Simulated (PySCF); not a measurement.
Starting geometry of a relaxation: AsH3, start shape: trigonal planar.

```xyz
4

As     0.0000     0.0000     0.0000
H      1.4631     0.0000     0.0000
H     -0.7316     1.2671     0.0000
H     -0.7316    -1.2671     0.0000
```
Charge 0, spin multiplicity 1.

What does the optimisation end at, by PBE-D3(BJ)/def2-SVP, restricted, density fitting as run in PySCF?

After 4 energy evaluations the energy has fallen by 0.013 eV and the intended bonds are there, in a shape that is trigonal planar. The end point (D3h): first-order saddle, 1096i cm⁻¹. The lowest imaginary mode moves mainly H2, H3, H4. The symmetry of the start probably held the run here.
Pushed off the saddle, the structure relaxes by a further 1.81 eV and now the bonds are those of the previous point, in a shape that is pyramidal, angles summing to 273° (now against before: As–H 1.54 against 1.48 Å; sorted bond angles differing by up to 29°). The end point (C3v): minimum.

Final geometry:
Bonds (Å): As1–H2 1.541, As1–H3 1.541, As1–H4 1.541; angles (°): H2–As1–H3 91.1, H2–As1–H4 91.1, H3–As1–H4 91.1.

Bonds are judged by distance (1.2 times the sum of covalent radii, 1.32 for bridging hydrogen, 1.5 where pieces are held stiffly; atoms across a flat four-ring of two O, N, S or halogen bridges, and doubly bridged s-block atoms, are not joined).
